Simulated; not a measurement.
Initial-state core-level shifts of the curium ion Cm+ when its valence configuration changes from [Rn] 5f7 7s2. Method: scalar-relativistic Kohn-Sham, r2SCAN, spin-polarised, spherical densities, finite nucleus; open shells are filled with parallel spins first (spin-orbit coupling, left out, can overturn this in heavy ions); meta-GGA in the generalised Kohn-Sham scheme; Fermi nuclear charge, rms radius 5.8153 fm; computed with a radial shooting solver on a logarithmic mesh with Libxc functionals. Shifts are changes of the shell-averaged eigenvalues in eV (positive: less bound); the change of the density at the nucleus, which sets a Mossbauer isomer shift, is in e/bohr^3, on a base of 9.647e+06.

valence               2s       3s       4d       5d  density at nucleus
5f9              +11.230  +11.672  +11.666  +11.084              -714.0
5f7 6d1 7s1       +1.706   +1.667   +1.670   +1.734              -267.3
5f5 7s2 7p2      -18.619  -19.348  -19.126  -17.655              +558.4
5f6 6d1 7s2       -5.823   -6.197   -6.119   -5.473              +199.3
5f7 7s1.5 7p0.5   -0.696   -0.697   -0.697   -0.690              -131.2
5f6 7s2 7p1       -9.078   -9.416   -9.331   -8.705              +260.6
5f7 6d2           +3.087   +3.024   +3.029   +3.136              -543.6
5f4 7s2 7p3      -28.603  -29.772  -29.358  -26.819              +874.2
5f8 7s1           +6.416   +6.670   +6.653   +6.271              -406.4

Timing: 10 timed runs behind this needed 0.23 to 0.28 s of wall time each (median 0.27 s), on one thread (processor not recorded).
